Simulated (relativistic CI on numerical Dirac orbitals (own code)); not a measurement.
**Line list: Forbidden lines, Cf XXXII**

These numbers are calculated, not measured: Dirac-Coulomb-Breit CI, orbitals from a KLI potential per configuration, model QED (radiative potential, 1s self-energy scaled to tabulated hydrogen-like ionisation energies), unscaled Slater integrals (own radial code, finite nucleus).

CI space (outside the closed core [Kr] 4d10): 4f¹⁴5s²5p⁵, 4f¹⁴5s5p⁶, 4f¹⁴5s²5p⁴5d, 4f¹⁴5s5p⁵5d, 4f¹⁴5s²5p⁴5f, 4f¹⁴5s²5p⁴5g, 4f¹⁴5s5p⁵5f, 4f¹³5s²5p⁶, 4f¹⁴5p⁶5d, 4f¹⁴5s²5p⁴6s, 4f¹⁴5s5p⁴5d², 4f¹⁴5s5p⁵5g, 4f¹⁴5s²5p³5d5f, 4f¹⁴5s²5p⁴6p, 4f¹⁴5p⁶5f, 4f¹⁴5p⁶6s, 4f¹³5s²5p⁵5d, 4f¹⁴5s5p⁴5d6s, 4f¹⁴5s5p⁵6s, 4f¹⁴5s²5p⁴6d, 4f¹⁴5s²5p³5f6s, 4f¹⁴5p⁶5g, 4f¹⁴5s5p⁵6p, 4f¹⁴5s²5p⁴6f, 4f¹⁴5s²5p³5d², 4f¹⁴5s²5p²5d³, 4f¹⁴5s5p³5d³, 4f¹⁴5s²5p²5d²5f, 4f¹⁴5s²5p²5d²5g, 4f¹⁴5s5p³5d²5f, 4f¹⁴5s²5p³6s², 4f¹⁴5s²5p²5d6s², 4f¹⁴5s5p³5d6s², 4f¹⁴5s²5p²5f6s², 4f¹⁴5s²5p²5g6s², 4f¹⁴5s5p³5f6s². Double excitations out of closed p, d and f shells are left out; levels of such configurations are missing from the list, as are those of other unlisted configurations, and high levels can miss mixing partners. These lack a partner that the ground configuration has and come out too high: 4f¹⁴5s²5p⁴6s, 4f¹⁴5s5p⁵5g, 4f¹⁴5s²5p⁴6p, 4f¹³5s²5p⁵5d, 4f¹⁴5s5p⁵6s.

```
λ vac (Å)                        Lower                        Upper  Type   A (s⁻¹)        gf  Branching (%)
   34.001        4f¹⁴5s²5p⁵ ²P°3/2 [1]      4f¹³5s²5p⁶ ²F°7/2 [115]    E2  6.39e+07  8.85e-05            7.4
   81.937   4f¹⁴5s²5p³5d² ⁴G°11/2 [50]  4f¹⁴5s²5p³5d5f ⁴I15/2 [268]    M2  1.79e+04  2.88e-07            3.8
   91.186        4f¹⁴5s²5p⁵ ²P°3/2 [1]       4f¹⁴5s²5p⁴5d ²F7/2 [8]    M2  8.12e+03  8.10e-08           22.9
   111.34    4f¹⁴5s²5p³5d² ²G°9/2 [43]  4f¹⁴5s²5p³5d² ⁴H°13/2 [148]    E2  1.16e+05  3.01e-06            4.2
   112.70       4f¹⁴5s²5p⁴5d ²F7/2 [8]      4f¹⁴5s²5p⁴5d ²F7/2 [31]    E2  1.69e+05  2.57e-06            2.2
   112.70       4f¹⁴5s²5p⁴5d ²F7/2 [8]      4f¹⁴5s²5p⁴5d ²F7/2 [31]    M1  1.03e+06  1.56e-05           13.6
   113.45       4f¹⁴5s²5p⁴5d ⁴F9/2 [9]      4f¹⁴5s²5p⁴5d ²F7/2 [31]    E2  5.28e+05  8.15e-06            7.0
   113.45       4f¹⁴5s²5p⁴5d ⁴F9/2 [9]      4f¹⁴5s²5p⁴5d ²F7/2 [31]    M1  3.31e+06  5.11e-05           43.9
   116.16    4f¹⁴5s²5p³5d² ⁴G°9/2 [34]  4f¹⁴5s²5p³5d² ²I°13/2 [116]    E2  1.29e+05  3.66e-06            4.6
   116.67       4f¹⁴5s²5p⁴5d ⁴D3/2 [3]      4f¹⁴5s²5p⁴5d ²G7/2 [18]    E2  2.34e+05  3.82e-06            3.6
   117.86       4f¹⁴5s²5p⁴5d ²F7/2 [8]      4f¹⁴5s²5p⁴5d ²G9/2 [26]    E2  6.04e+05  1.26e-05            9.0
   117.86       4f¹⁴5s²5p⁴5d ²F7/2 [8]      4f¹⁴5s²5p⁴5d ²G9/2 [26]    M1  8.94e+05  1.86e-05           13.4
   117.97       4f¹⁴5s²5p⁴5d ²F7/2 [8]      4f¹⁴5s²5p⁴5d ²F5/2 [25]    M1  6.12e+06  7.66e-05           15.5
   118.69       4f¹⁴5s²5p⁴5d ⁴F9/2 [9]      4f¹⁴5s²5p⁴5d ²G9/2 [26]    E2  8.92e+05  1.88e-05           13.3
   118.69       4f¹⁴5s²5p⁴5d ⁴F9/2 [9]      4f¹⁴5s²5p⁴5d ²G9/2 [26]    M1  3.89e+06  8.22e-05           58.2
   118.80       4f¹⁴5s²5p⁴5d ⁴D5/2 [4]      4f¹⁴5s²5p⁴5d ²G7/2 [18]    E2  4.93e+05  8.34e-06            7.5
   118.80       4f¹⁴5s²5p⁴5d ⁴D5/2 [4]      4f¹⁴5s²5p⁴5d ²G7/2 [18]    M1  6.46e+05  1.09e-05            9.8
   120.47        4f¹⁴5s²5p⁵ ²P°3/2 [1]        4f¹⁴5s²5p⁵ ²P°1/2 [2]    E2  2.33e+06  1.02e-05           19.8
   120.47        4f¹⁴5s²5p⁵ ²P°3/2 [1]        4f¹⁴5s²5p⁵ ²P°1/2 [2]    M1  9.44e+06  4.11e-05           80.2
   120.62       4f¹⁴5s²5p⁴5d ²F7/2 [6]      4f¹⁴5s²5p⁴5d ²G7/2 [18]    E2  9.42e+05  1.64e-05           14.3
   120.62       4f¹⁴5s²5p⁴5d ²F7/2 [6]      4f¹⁴5s²5p⁴5d ²G7/2 [18]    M1  3.97e+06  6.92e-05           60.3
   121.49   4f¹⁴5s²5p³5d² ⁴G°11/2 [41]  4f¹⁴5s²5p³5d² ²I°13/2 [116]    E2  8.81e+05  2.73e-05           31.1
   121.49   4f¹⁴5s²5p³5d² ⁴G°11/2 [41]  4f¹⁴5s²5p³5d² ²I°13/2 [116]    M1  1.47e+06  4.56e-05           52.0
   122.79       4f¹⁴5s²5p⁴5d ²F7/2 [8]      4f¹⁴5s²5p⁴5d ⁴D7/2 [22]    E2  3.00e+05  5.43e-06            2.8
   122.79       4f¹⁴5s²5p⁴5d ²F7/2 [8]      4f¹⁴5s²5p⁴5d ⁴D7/2 [22]    M1  2.79e+06  5.05e-05           25.9
   123.68       4f¹⁴5s²5p⁴5d ⁴F9/2 [9]      4f¹⁴5s²5p⁴5d ⁴D7/2 [22]    E2  7.81e+05  1.43e-05            7.2
   123.68       4f¹⁴5s²5p⁴5d ⁴F9/2 [9]      4f¹⁴5s²5p⁴5d ⁴D7/2 [22]    M1  3.81e+06  6.99e-05           35.3
   123.80      4f¹⁴5s²5p⁴5d ²D5/2 [11]      4f¹⁴5s²5p⁴5d ²F7/2 [31]    E2  7.92e+05  1.46e-05           10.5
   123.80      4f¹⁴5s²5p⁴5d ²D5/2 [11]      4f¹⁴5s²5p⁴5d ²F7/2 [31]    M1  9.38e+05  1.72e-05           12.5
   123.90   4f¹⁴5s²5p³5d² ⁴G°11/2 [50]  4f¹⁴5s²5p³5d² ⁴H°13/2 [148]    E2  6.99e+05  2.25e-05           25.5
   123.90   4f¹⁴5s²5p³5d² ⁴G°11/2 [50]  4f¹⁴5s²5p³5d² ⁴H°13/2 [148]    M1  1.32e+06  4.27e-05           48.2
   127.92       4f¹⁴5s²5p⁴5d ²D3/2 [7]      4f¹⁴5s²5p⁴5d ²G7/2 [18]    E2  2.35e+05  4.61e-06            3.6
   128.72      4f¹⁴5s²5p⁴5d ²P3/2 [12]      4f¹⁴5s²5p⁴5d ²F7/2 [31]    E2  2.83e+05  5.63e-06            3.8
   128.87    4f¹⁴5s²5p³5d² ²G°9/2 [43]  4f¹⁴5s²5p³5d² ²I°13/2 [116]    E2  2.83e+05  9.87e-06           10.0
   130.19      4f¹⁴5s²5p⁴5d ²D5/2 [11]      4f¹⁴5s²5p⁴5d ²F5/2 [25]    M1  3.12e+06  4.75e-05            7.9
   131.41    4f¹⁴5s²5p³5d² ⁴F°9/2 [53]  4f¹⁴5s²5p³5d² ⁴H°13/2 [148]    E2  3.01e+05  1.09e-05           11.0
   132.30      4f¹⁴5s²5p⁴5d ²D5/2 [13]      4f¹⁴5s²5p⁴5d ²F7/2 [31]    M1  2.96e+05  6.22e-06            3.9
   136.09      4f¹⁴5s²5p⁴5d ²D5/2 [11]      4f¹⁴5s²5p⁴5d ⁴D7/2 [22]    M1  7.38e+05  1.64e-05            6.8
   139.47      4f¹⁴5s²5p⁴5d ²D5/2 [13]      4f¹⁴5s²5p⁴5d ²G9/2 [26]    E2  2.22e+05  6.49e-06            3.3
   146.43      4f¹⁴5s²5p⁴5d ²D5/2 [13]      4f¹⁴5s²5p⁴5d ⁴D7/2 [22]    M1  2.14e+06  5.51e-05           19.9
   154.21    4f¹⁴5s²5p⁴5f ⁴G°11/2 [66]  4f¹⁴5s²5p³5d² ⁴H°13/2 [148]    M1  1.34e+05  6.69e-06            4.9
   738.19       4f¹⁴5s²5p⁴5d ⁴D5/2 [4]       4f¹⁴5s²5p⁴5d ²F7/2 [8]    M1  2.06e+04  1.35e-05           58.2
   777.11       4f¹⁴5s²5p⁴5d ²F7/2 [6]       4f¹⁴5s²5p⁴5d ⁴F9/2 [9]    M1  2.43e+04  2.20e-05           99.6
   814.32       4f¹⁴5s²5p⁴5d ²F7/2 [6]       4f¹⁴5s²5p⁴5d ²F7/2 [8]    M1  6.59e+03  5.24e-06           18.6
   975.82  4f¹⁴5s²5p³5d5f ⁴I13/2 [233]  4f¹⁴5s²5p³5d5f ⁴I15/2 [268]    M1  2.19e+04  5.01e-05            4.6
```

Terms are leading LS components. Brackets give the number of a level in order of energy, since labels repeat. The list gives strong lines, with weight on those to low levels, among the lowest 400 of 7873 levels, so that lines to higher ones, which can be the strongest, are missing. Levels whose partners in the same complex of configurations lie outside the list can be far off, and so can their lines. Rates are taken at the computed energies, electric ones in the length gauge.

At this charge energies of transitions that change n are usually good to better than 1 %, and those within a shell (Δn = 0) to a few per cent.

LS names give the leading component of a level, which can be under half, so a name can repeat, a term be missing and a line seem to break the LS rules.

Run time: the run behind this needed 18 s (wall time) on one thread of AMD EPYC 7R43 (Zen 3). The host was shared, so the time is rough.
